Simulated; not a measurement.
A set of 12 reactions (redistribution), with CCSD(T)/CBS values in kJ/mol:

```tsv
reaction	ΔE
`CC1=CC(C)=[O+][Al-]([CH3])([F])[O]1` + `CB(Cl)CF` → `[CH3][Al]([F])[CH2]F` + `CC1=CC(C)=[O+][B-](C)(Cl)O1`	131.0
`[SiH3][CH2][ZnH]` + `C#CBO` → `C#[C][ZnH]` + `OBC[SiH3]`	-18.9
`[SiH3][CH2][ZnH]` + `C[O][Ga]([NH2])[Cl]` → `[NH2][Ga]([Cl])[O][SiH3]` + `C[CH2][ZnH]`	-130.6
`CC1=CC(C)=[O+][Al-]([CH3])([F])[O]1` + `C[BH][Zn][OH]` → `C[BH][Al]([CH3])[F]` + `CC1=CC(C)=[O+][Zn-]([OH])[O]1`	171.7
`[GeH3][CH2][GeH3]` + `[F][Mg][Cl]` → `[F][GeH2][CH2][GeH3]` + `[MgH][Cl]`	113.2
`[SiH3][CH2][ZnH]` + `CO[Si](Cl)(Cl)Cl` → `[SiH3]O[Si](Cl)(Cl)Cl` + `C[CH2][ZnH]`	-125.2
`OBCB[SiH3]` + `[OH][GaH][Cl]` → `[OH][GaH][BH][SiH3]` + `OBCCl`	205.5
`[SiH3][CH2][ZnH]` + `FC1(Cl)O[SiH2]1` → `FC1([SiH3])O[SiH2]1` + `Cl[CH2][ZnH]`	40.1
`[SiH3][SiH](S)Br` + `CCN[SiH2]Cl` → `C[SiH](S)Br` + `[SiH3]CN[SiH2]Cl`	-25.7
`[SiH3][Se][GaH2]` + `C[O][In]([SH])[O]C` → `C[O][In]([SH])[O][SiH3]` + `C[Se][GaH2]`	-95.4
`O=C[Te]CS` + `[SiH3][SiH2]SS` → `O=C[Te][SiH3]` + `SC[SiH2]SS`	-78.7
`[SiH3][CH2][ZnH]` + `FCO[SiH2]Br` → `[ZnH][O][SiH2]Br` + `FCC[SiH3]`	-109.2
```

Calculated with an electronic-structure code (gas phase, PBE0-D4/def2-TZVP geometries, no zero-point term in ΔE). CCSD(T)/CBS is the MP2 limit (def2-TZVPP, def2-QZVPP) plus CCSD(T) − MP2 in def2-TZVPP, frozen cores. DFT in def2-TZVPP. B3LYP here is the variant with VWN-RPA as its local correlation; programs differ in this. Elements past krypton have def2 core potentials. For Br, Ga, Ge, In, Mg, Se, Te outer-core shells are correlated without core-valence functions, which leaves a few kJ/mol of doubt a bond. Scalar relativity is left out up to krypton. Each species was taken in one conformer, which may not be the lowest.

Give the mean, mean absolute and largest difference (level minus CCSD(T)/CBS, kJ/mol) for: r2SCAN-D4, PBE0-D4, ωB97X-V, B2PLYP, PBE, PBE0, B3LYP, HF/def2-TZVPP, SCS-MP2/def2-TZVPP, CCSD(T)/def2-TZVPP, MP2/def2-QZVPP, HF/CBS(def2), MP2/CBS(def2), CCSD/CBS(def2). (Best estimate.)

The calculation gave: 
```csv
level,mean,mean absolute,largest
r2SCAN-D4,4.9,6.3,20.6
PBE0-D4,4.8,6.9,12.9
ωB97X-V,1.3,4.7,-12.4
B2PLYP,1.2,3.5,11.5
PBE,6.2,10.0,17.9
PBE0,4.7,6.5,13.3
B3LYP,2.5,4.4,13.7
HF/def2-TZVPP,-3.2,11.9,33.9
SCS-MP2/def2-TZVPP,-1.0,4.9,9.7
CCSD(T)/def2-TZVPP,0.1,3.0,-8.8
MP2/def2-QZVPP,0.4,5.7,12.2
HF/CBS(def2),-3.6,12.7,35.7
MP2/CBS(def2),0.5,5.7,11.0
CCSD/CBS(def2),-0.6,1.8,5.8
```

The largest T1 diagnostic in the set is 0.017, for `CC1=CC(C)=[O+][Zn-]([OH])[O]1` (customary mark 0.02).

CCSD(T)/CBS is a level of theory with its own doubt, and the functionals carry their triple-zeta basis error, so these figures describe this set and don't rank the functionals.

Wall-clock times of runs on species here (3 to 20 atoms): PBE0-D4/def2-TZVPP single point (42 runs), 0.4 to 12 s each on 2 to 4 threads, plus one NVIDIA H100 GPU for 6 of the runs; wB97X-V/def2-TZVPP single point (42 runs), 1.2 to 19 s each on 2 to 4 threads, plus one NVIDIA H100 GPU for 6 of the runs; PBE0-D4/def2-TZVP relaxation (42 runs), 1.7 s to 2.3 min each on 2 to 4 threads, plus one NVIDIA H100 GPU for 9 of the runs; PBE0-D4/def2-TZVP vibrational analysis (29 runs), 3.8 s to 3.6 min each on 2 to 4 threads, plus one NVIDIA H100 GPU for 3 of the runs. They ran on various AMD EPYC, Arm Neoverse and Intel Xeon processors (where recorded). Some hosts and some GPUs were shared, so the times are rough. The program was a development build.
